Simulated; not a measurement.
Results of a calculation; reference values are marked as such.
Question: Ionisation of the bohrium ion Bh3+, [Rn] 5f14 6d4, to Bh4+, [Rn] 5f14 6d3, under several functionals. Non-relativistic Kohn-Sham, spin-polarised, spherical densities, point nucleus; open shells are filled with parallel spins first (spin-orbit coupling, left out, can overturn this in heavy ions); a radial shooting solver on a logarithmic mesh with Libxc functionals. Known Delta-SCF values: Wu-Cohen GGA 39.144 eV; revPBE 39.059 eV. What does LDA (Slater exchange, Perdew-Zunger correlation) give, and what is its highest occupied eigenvalue?

Answer: 39.220 eV by Delta-SCF; the 6d eigenvalue is -33.499 eV. NIST: 37.3 eV (semi-empirical).

Beside tabulated values, note that relativity, absent from the non-relativistic runs, is large for the heavy elements.

Run times: 22 timed runs behind this took 0.28 to 0.49 s of wall time each (median 0.34 s), on one thread (processor not recorded).
